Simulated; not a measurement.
Ionisation ladder of berkelium, from Bk to Bk21+. Each ion is in the ground configuration listed by NIST, and IE = E(next ion) - E(this ion). Calculated with a radial shooting solver on a logarithmic mesh with Libxc functionals: scalar-relativistic Kohn-Sham, BLYP, spin-polarised, spherical densities, finite nucleus; open shells are filled with parallel spins first (spin-orbit coupling, left out, can overturn this in heavy ions); Fermi nuclear charge, rms radius 5.82 fm (estimated from 0.836 A^(1/3) + 0.57 fm).

| species | configuration | E (hartree) | IE, Delta-SCF (eV) | -e(HOMO) (eV) | HOMO | <r> HOMO (bohr) | IE, NIST (eV) | kind | error (eV) |
|---|---|---|---|---|---|---|---|---|---|
| Bk | [Rn] 5f9 7s2 | -32049.5723 | 6.221 | 1.798 | 5f down | 1.30 | 6.198 | exp. | +0.023 |
| Bk+ | [Rn] 5f9 7s1 | -32049.3437 | 12.512 | 8.242 | 5f down | 1.27 | 11.9 | semi-emp. | +0.612 |
| Bk2+ | [Rn] 5f9 | -32048.8839 | 22.590 | 15.861 | 5f down | 1.25 | 21.6 | semi-emp. | +0.990 |
| Bk3+ | [Rn] 5f8 | -32048.0537 | 37.053 | 29.522 | 5f down | 1.18 | 36.0 | semi-emp. | +1.053 |
| Bk4+ | [Rn] 5f7 | -32046.6920 | 57.436 | 49.001 | 5f up | 1.10 | 56 | theory | +1.436 |
| Bk5+ | [Rn] 5f6 | -32044.5813 | 74.930 | 65.958 | 5f up | 1.07 | 70 | theory | +4.830 |
| Bk6+ | [Rn] 5f5 | -32041.8277 | 93.421 | 83.971 | 5f up | 1.04 | 90 | theory | +3.421 |
| Bk7+ | [Rn] 5f4 | -32038.3945 | 125.54 | 102.93 | 5f up | 1.01 | 114 | theory | +11.5 |
| Bk8+ | [Hg] 5f6 6p3 | -32033.7811 | 131.95 | 114.29 | 5f up | 1.02 | 130 | theory | +2.0 |
| Bk9+ | [Hg] 5f6 6p2 | -32028.9320 | 141.41 | 131.16 | 5f up | 1.01 | 147 | theory | -5.6 |
| Bk10+ | [Hg] 5f5 6p2 | -32023.7351 | 162.40 | 151.77 | 5f up | 0.985 | 171 | theory | -8.6 |
| Bk11+ | [Hg] 5f4 6p2 | -32017.7669 | 184.14 | 173.14 | 5f up | 0.962 | 195 | theory | -10.9 |
| Bk12+ | [Hg] 5f3 6p2 | -32010.9997 | 206.59 | 193.35 | 6p up | 1.34 | 218 | theory | -11.4 |
| Bk13+ | [Hg] 5f2 6p2 | -32003.4077 | 220.51 | 212.29 | 6p up | 1.31 | 240 | theory | -19.5 |
| Bk14+ | [Hg] 5f2 6p1 | -31995.3043 | 237.33 | 229.06 | 6p up | 1.30 | 259 | theory | -21.7 |
| Bk15+ | [Hg] 5f2 | -31986.5827 | 269.08 | 256.99 | 5f up | 0.902 | 279 | theory | -9.9 |
| Bk16+ | [Hg] 5f1 | -31976.6943 | 293.68 | 281.31 | 5f up | 0.885 | 303 | theory | -9.3 |
| Bk17+ | [Hg] | -31965.9019 | 344.92 | 335.37 | 6s | 1.11 | 339 | theory | +5.9 |
| Bk18+ | [Xe] 4f14 5d10 6s1 | -31953.2264 | 366.50 | 356.73 | 6s up | 1.10 | 361 | theory | +5.5 |
| Bk19+ | [Xe] 4f14 5d10 | -31939.7577 | 503.59 | 489.14 | 5d | 0.735 | 497 | theory | +6.6 |
| Bk20+ | [Xe] 4f14 5d9 | -31921.2510 | 533.42 | 518.82 | 5d down | 0.728 | 526 | theory | +7.4 |
| Bk21+ | [Xe] 4f14 5d8 | -31901.6482 | 563.56 | 548.83 | 5d down | 0.721 | 557 | theory | +6.6 |

Reference values: NIST Atomic Spectra Database (exp. = measured, semi-emp. = semi-empirical, theory = theoretical value adopted there). Errors are taken from the NIST values before rounding. The ionisation energy per charge of the ion left behind rises most, in proportion, at Bk19+ ([Xe] 4f14 5d10), from 19.290 to 25.180 eV. Against the entries that are not theoretical the mean signed error is +3.3 % and the largest +5.1 %. Open shells are spherical and high-spin; term and fine-structure splittings are not resolved. Spin-orbit splitting is averaged out at the scalar-relativistic level.

Run times: 23 timed runs behind this took 0.29 to 0.4 s of wall time each (median 0.34 s), on one thread (processor not recorded).
